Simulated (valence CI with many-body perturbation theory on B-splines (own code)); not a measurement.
The numbers below are computed, except where a source is named.
## From CI to CI+MBPT in Cf LXVI

Level of theory: relativistic CI+MBPT: five valence electrons over a frozen Dirac-Fock core [Ar] 3d10, radial functions for each j: 9 s, 9 p, 8 d, 6 f, 3 g, 1 h, with the one-electron correlation potential Σ1 (screened to all orders), the two-electron term Σ2, the three-electron term Σ3, Breit, model QED; selected single and double excitations, second order for the rest (own B-spline code, finite nucleus).

No measured spectrum was set against this ion. As an estimate, large intervals hold to a few tenths of a per cent, small ones and those within an open d or f shell to about a per cent. Among the levels kept, up to 520 cm⁻¹ of a level comes from second order outside the variational space, and about a tenth of that is noise between levels of different J, which matters for small intervals.

Each rung adds one term. CI alone is the Dirac-Coulomb CI over the frozen core; QED comes last and gives the full result, which names the levels. Energies are above (4s^2 4p1/2^2 4p3/2) J=3/2 on the same rung, in eV.

Levels are named by their leading jj configuration (3d3/2^4 stands for four electrons in 3d with j = 3/2), which in mixed levels can hold well under half, so a name can repeat and another be missing. Letters in brackets count levels of one name in rising energy.

| Level | CI alone | Σ1 | Σ2 | Σ3 | Breit | QED | Full |
| --- | --- | --- | --- | --- | --- | --- | --- |
| (4s^2 4p1/2^2 4d3/2) J=3/2 | 245.17 | -0.389 | -0.309 | +0.026 | -0.430 | -1.011 | 243.06 |
| (4s^2 4p1/2^2 4d5/2) J=5/2 | 345.48 | -0.168 | -0.823 | +0.008 | -1.979 | -0.815 | 341.70 |
| (4s^2 4p1/2 4p3/2^2) J=3/2 | 432.80 | +0.583 | +0.548 | +0.035 | -4.698 | +0.165 | 429.43 |
| (4s^2 4p1/2 4p3/2^2) J=5/2 | 440.77 | +0.583 | +0.460 | +0.011 | -4.861 | +0.161 | 437.13 |
| (4s^2 4p1/2 4p3/2^2) J=1/2 | 451.10 | +0.584 | +0.343 | -0.017 | -4.628 | +0.163 | 447.54 |
| (4s 4p1/2^2 4p3/2^2) J=5/2 | 602.01 | +0.366 | +0.391 | +0.089 | -1.625 | -3.515 | 597.71 |
| (4s^2 4p1/2^2 4f5/2) J=5/2 | 611.17 | -0.254 | -0.843 | -0.217 | -2.701 | -1.036 | 606.12 |
| (4s 4p1/2^2 4p3/2^2) J=1/2 | 625.29 | +0.364 | -0.031 | +0.040 | -1.511 | -3.444 | 620.71 |
| (4s 4p1/2^2 4p3/2^2) J=3/2 | 627.57 | +0.356 | -0.312 | +0.051 | -1.778 | -3.309 | 622.58 |
| (4s^2 4p1/2^2 4f7/2) J=7/2 | 642.36 | -0.090 | -0.816 | -0.248 | -3.709 | -0.938 | 636.56 |
| (4s^2 4p1/2 4p3/2 4d3/2) J=5/2 [a] | 676.32 | +0.193 | +0.280 | +0.073 | -5.335 | -0.852 | 670.68 |
| (4s^2 4p1/2 4p3/2 4d3/2) J=3/2 [a] | 677.74 | +0.196 | +0.165 | +0.071 | -5.193 | -0.889 | 672.09 |
| (4s^2 4p1/2 4p3/2 4d3/2) J=1/2 [a] | 677.56 | +0.194 | +0.231 | +0.078 | -5.104 | -0.853 | 672.11 |
| (4s^2 4p1/2 4p3/2 4d3/2) J=7/2 | 684.91 | +0.195 | +0.224 | +0.045 | -5.530 | -0.845 | 679.00 |
| (4s^2 4p1/2 4p3/2 4d3/2) J=5/2 [b] | 707.98 | +0.201 | -0.843 | -0.010 | -5.267 | -0.880 | 701.18 |
| (4s^2 4p1/2 4p3/2 4d3/2) J=3/2 [b] | 711.77 | +0.216 | -1.239 | -0.019 | -4.947 | -1.073 | 704.71 |
| (4s^2 4p1/2 4p3/2 4d3/2) J=1/2 [b] | 712.60 | +0.208 | -1.049 | -0.012 | -4.996 | -0.961 | 705.79 |
| (4s^2 4p1/2 4p3/2 4d5/2) J=7/2 [a] | 764.39 | +0.413 | +0.234 | +0.089 | -6.686 | -0.644 | 757.79 |
| (4s^2 4p1/2 4p3/2 4d5/2) J=9/2 | 773.79 | +0.414 | +0.174 | +0.050 | -6.983 | -0.645 | 766.79 |
| (4s^2 4p1/2 4p3/2 4d5/2) J=3/2 [a] | 775.37 | +0.415 | -0.187 | +0.060 | -6.620 | -0.671 | 768.37 |
| (4s^2 4p1/2 4p3/2 4d5/2) J=5/2 [a] | 778.40 | +0.415 | -0.154 | +0.044 | -6.795 | -0.658 | 771.25 |
| (4s^2 4p1/2 4p3/2 4d5/2) J=5/2 [b] | 793.13 | +0.411 | -0.973 | -0.014 | -6.598 | -0.692 | 785.26 |
| (4s^2 4p1/2 4p3/2 4d5/2) J=7/2 [b] | 795.55 | +0.413 | -0.734 | -0.019 | -6.900 | -0.652 | 787.66 |
| (4s^2 4p1/2 4p3/2 4d5/2) J=3/2 [b] | 798.94 | +0.415 | -0.539 | -0.039 | -6.603 | -0.654 | 791.52 |
| (4s^2 4p1/2 4p3/2 4d5/2) J=1/2 | 801.02 | +0.415 | -0.746 | -0.040 | -6.454 | -0.685 | 793.50 |
| (4s 4p1/2^2 4p3/2 4d3/2) J=5/2 [a] | 843.86 | -0.019 | +0.208 | +0.122 | -1.962 | -4.563 | 837.64 |
| (4s 4p1/2^2 4p3/2 4d3/2) J=3/2 [a] | 844.71 | -0.021 | +0.136 | +0.124 | -1.872 | -4.566 | 838.52 |
| (4s 4p1/2^2 4p3/2 4d3/2) J=1/2 [a] | 845.05 | -0.019 | +0.188 | +0.129 | -1.738 | -4.578 | 839.03 |
| (4s 4p1/2^2 4p3/2 4d3/2) J=7/2 | 852.31 | -0.015 | +0.169 | +0.092 | -2.166 | -4.574 | 845.82 |
| (4s 4p1/2^2 4p3/2 4d3/2) J=3/2 [b] | 866.43 | -0.019 | -0.362 | +0.090 | -2.095 | -4.436 | 859.60 |
| (4s 4p1/2^2 4p3/2 4d3/2) J=5/2 [b] | 874.50 | -0.023 | -0.716 | +0.046 | -2.061 | -4.476 | 867.27 |

The middle columns are the shifts that each term adds.

(1) How does the ionisation energy move along the ladder, and which term matters most?

## Answers

(1) CI alone 4579.3, + Σ1 4581.1, + Σ2 4581.6, + Σ3 4581.2, + Breit 4576.9, + QED 4576.2 eV. The largest step is Breit, -4.3 eV. NIST lists 4570 ± 30 eV (theoretical).

The calculation behind this needed 3.5 min of wall time on one thread of Arm Neoverse V2. The host was shared with other jobs.
